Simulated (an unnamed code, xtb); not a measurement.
Stretching the Se3–H4 bond in FHMgSe (SMILES [F][Mg][SeH]) (multiplicity 1 held, fragments rigid). Energies count from the point at 1.475 Å.
Geometry at that point (charge 0, multiplicity 1):
```json
[
 {"atom": "Mg", "x (Å)": "0.5347", "y (Å)": "-1.0479", "z (Å)": "0.3436"},
 {"atom": "F", "x (Å)": "1.2991", "y (Å)": "-2.5474", "z (Å)": "0.8409"},
 {"atom": "Se", "x (Å)": "-0.5067", "y (Å)": "1.0061", "z (Å)": "-0.3739"},
 {"atom": "H", "x (Å)": "-0.8817", "y (Å)": "1.2936", "z (Å)": "1.0230"}
]
```

```tsv
level	energy at R = 4.719 Å (kJ/mol)	cost
GFN2-xTB	340.3	-
R-HF/def2-SVP	715.3	-
U-HF/def2-SVP	242.7	-
R-MP2/def2-SVP	418.7	-
U-MP2/def2-SVP	326.4	-
R-SCS-MP2/def2-SVP	360.2	-
U-SCS-MP2/def2-SVP	329.2	-
R-CCSD/def2-SVP	376.9	-
U-CCSD/def2-SVP	329.8	-
R-CCSD(T)/def2-SVP	299.5	-
U-CCSD(T)/def2-SVP	333.3	-
R-CCSDT/def2-SVP	335.3	-
R-CCSDT(Q)/def2-SVP	332.0	-
CASSCF(4,3)/def2-SVP	296.5	-
SC-NEVPT2 on CASSCF(4,3)/def2-SVP	322.5	×1
FIC-NEVPT4(SD) on CASSCF(4,3)/def2-SVP	330.6	×1
FIC-MRCISD on CASSCF(4,3)/def2-SVP	327.4	-
FIC-MRCISD+Q on CASSCF(4,3)/def2-SVP	332.1	×1
```

The rows run from 242.7 (U-HF/def2-SVP) to 715.3 kJ/mol (R-HF/def2-SVP). In def2-SVP the value moves R-HF 715.3, R-MP2 418.7, R-CCSD 376.9, R-CCSD(T) 299.5, a shift of -415.8 from R-HF to R-CCSD(T). At this long bond R-CCSD ends too high and R-CCSD(T) falls too low (R-CCSDT(Q) gives 332.0 and FIC-MRCISD+Q 332.1 kJ/mol), which is a failure of these methods on a closed-shell reference and not the bond's true energy.

Restricted levels (R-, RO-) in cc, def2 and unpolarised 6-31G sets keep to the state of the molecule at rest. U- levels take the lowest unrestricted solution at each point, which mixes spins at long bonds. Active spaces are followed from a long bond inwards. Curves can end on different states.

Cores are frozen in the correlated methods. Filled d and f shells under p-block atoms count as core.

Doubts at one or more of the structures used: a restricted determinant that unrestricted orbitals would lower (R-HF/def2-SVP, R-MP2/def2-SVP, R-SCS-MP2/def2-SVP, R-CCSD/def2-SVP, R-CCSD(T)/def2-SVP, R-CCSDT/def2-SVP, R-CCSDT(Q)/def2-SVP); a spin-contaminated determinant (U-HF/def2-SVP, U-MP2/def2-SVP, U-SCS-MP2/def2-SVP, U-CCSD/def2-SVP, U-CCSD(T)/def2-SVP); other coupled-cluster roots lie near (R-CCSD/def2-SVP, R-CCSD(T)/def2-SVP, R-CCSDT/def2-SVP, R-CCSDT(Q)/def2-SVP); active orbitals that take no part (CASSCF(4,3)/def2-SVP, SC-NEVPT2 on CASSCF(4,3)/def2-SVP, FIC-NEVPT4(SD) on CASSCF(4,3)/def2-SVP, FIC-MRCISD on CASSCF(4,3)/def2-SVP, FIC-MRCISD+Q on CASSCF(4,3)/def2-SVP).

Programs: unnamed code; xtb for the GFN methods. Values without a source in brackets are computed. The GFN methods have no spin term and hold the electronic entropy of 300 K.

Costs are rough ratios of core time to FIC-MRCISD+Q on CASSCF(4,3)/def2-SVP (about 4 s over the structures, on one shared machine); a dash marks a level with no comparable run of its own.
